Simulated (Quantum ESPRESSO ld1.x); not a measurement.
Values are calculated unless marked as measured or tabulated.
Am V, configuration [Rn] 5f5.

Code: ld1.x of Quantum ESPRESSO 7.5. Model: Dirac Kohn-Sham, LDA (Slater exchange, Perdew-Zunger correlation), spin-unpolarised, spherical densities, point nucleus; open shells fill j = l - 1/2 first.

Energy parts (hartree):
| part | energy |
|---|---|
| total | -30503.08 |
| kinetic | 38144.81 |
| electron-nucleus | -79336.54 |
| Hartree | 11180.45 |
| exchange-correlation | -491.80 |

Orbitals (lengths in bohr, moments of r in powers of bohr; r(max) is where P^2 peaks):
| orbital | occ. | eigenvalue (hartree) | r(max) | small-component weight |
|---|---|---|---|---|
| 1s1/2 | 2 | -4604.29 | 0.007645 | 1.38e-01 |
| 2s1/2 | 2 | -871.797 | 0.04618 | 3.26e-02 |
| 2p1/2 | 2 | -841.476 | 0.03266 | 3.28e-02 |
| 2p3/2 | 4 | -676.315 | 0.04200 | 2.73e-02 |
| 3s1/2 | 2 | -223.501 | 0.1306 | 1.12e-02 |
| 3p1/2 | 2 | -209.741 | 0.1207 | 1.12e-02 |
| 3p3/2 | 4 | -171.365 | 0.1392 | 9.59e-03 |
| 3d3/2 | 4 | -149.883 | 0.1067 | 9.49e-03 |
| 3d5/2 | 6 | -142.243 | 0.1115 | 9.10e-03 |
| 4s1/2 | 2 | -59.1576 | 0.2901 | 4.14e-03 |
| 4p1/2 | 2 | -52.9109 | 0.2858 | 4.03e-03 |
| 4p3/2 | 4 | -42.7317 | 0.3214 | 3.41e-03 |
| 4d3/2 | 4 | -32.8805 | 0.3085 | 3.20e-03 |
| 4d5/2 | 6 | -31.0301 | 0.3186 | 3.05e-03 |
| 4f5/2 | 6 | -18.0513 | 0.2685 | 2.71e-03 |
| 4f7/2 | 8 | -17.5556 | 0.2729 | 2.65e-03 |
| 5s1/2 | 2 | -14.5599 | 0.5970 | 1.38e-03 |
| 5p1/2 | 2 | -12.0708 | 0.6122 | 1.28e-03 |
| 5p3/2 | 4 | -9.54482 | 0.6850 | 1.06e-03 |
| 5d3/2 | 4 | -5.91131 | 0.7335 | 8.60e-04 |
| 5d5/2 | 6 | -5.53332 | 0.7569 | 8.11e-04 |
| 6s1/2 | 2 | -3.37992 | 1.251 | 3.53e-04 |
| 6p1/2 | 2 | -2.62296 | 1.353 | 2.90e-04 |
| 6p3/2 | 4 | -2.17094 | 1.538 | 2.26e-04 |
| 5f5/2 | 5 | -1.65607 | 0.9311 | 4.23e-04 |
| 5f7/2 | 0 | -1.60548 | 0.9484 | 4.06e-04 |

The highest occupied level is 5f5/2 at -45.064 eV. For comparison, the ionisation energy in NIST's Atomic Spectra Database is 50 eV (theoretical). In exact Kohn-Sham theory the highest level is minus the ionisation energy, but local and semilocal functionals leave it too shallow, through self-interaction and a potential that decays too fast; potentials with the right tail come closer.

Beside tabulated values, note that spin-unpolarised runs miss the spin-polarisation part of the exchange energy of open shells.

Time and hardware: the calculation behind this took 0.82 s (wall time) on one thread (processor not recorded).
